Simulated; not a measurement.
Relaxed structures of C2H5BS, closed shell (PBE0-D4/def2-TZVP; forces vanish, vibrations not checked; lower isomers may exist, and structures with a doubtful reference or unclear bonds are left out; Å). Basis: def2-TZVPP; cores frozen in the correlated methods.

(1) Rank them by CCSD(T) energy, lowest first, and give each one's height above the lowest. Links in brackets join atoms within 1.22 times the sum of their covalent radii (1.1 for two metals). (To be estimated.)
A.
C₂H₅BS ([CH2][CH][BH][SH])
```
9
angstrom
C 0.9392 0.9677 -0.0435
C 0.1643 0.2377 0.7603
B -0.6410 -1.0050 0.3197
S -1.3408 -1.2524 -1.2967
H 1.0306 0.7476 -1.1038
H 1.5390 1.7948 0.3236
H 0.1658 0.4924 1.8195
H -0.8461 -1.9115 1.0718
H -1.0109 -0.0714 -1.8510
```
B.
C₂H₅BS ([BH2][CH][CH][SH])
```
9
angstrom
C -0.6984 -0.8853 0.3621
C 0.1715 0.0731 0.7626
B 0.8871 1.0754 -0.1234
S -1.2721 -1.2868 -1.2106
H 0.7279 1.0961 -1.3140
H 1.6364 1.8788 0.3494
H 0.3438 0.0874 1.8369
H -1.1507 -1.5498 1.0965
H -0.5815 -0.3499 -1.8847
```
C.
C₂H₅BS ([CH3][CH][B][SH])
```
9
angstrom
C 1.4429 0.9327 0.0008
C 0.0680 0.4567 0.3644
B -0.6942 -0.5265 -0.2490
S -1.6059 -1.8425 -0.9065
H 1.4388 1.9977 -0.2529
H 2.1369 0.8067 0.8380
H -0.3980 0.9537 1.2164
H 1.8522 0.3906 -0.8530
H -2.2999 -1.1676 -1.8472
```

T1 diagnostic: at most 0.014. The restricted Hartree–Fock reference is unstable towards an unrestricted one at one or more of these structures.

Answers

(1) Computed: A (0.00 kcal/mol), C (19.47 kcal/mol), B (29.14 kcal/mol). Heights count from the lowest.

For scale, one of the runs: CCSD(T)/def2-TZVPP, 205 basis functions, launched by `dft run in.yaml --threads 2 --pin off --events-out ev --progress --plain --max-ram 4352MiB`. The run took 62 s on 2 CPU threads of an Arm Neoverse V2 (shared host), with 2.6 GiB of host memory at its peak.
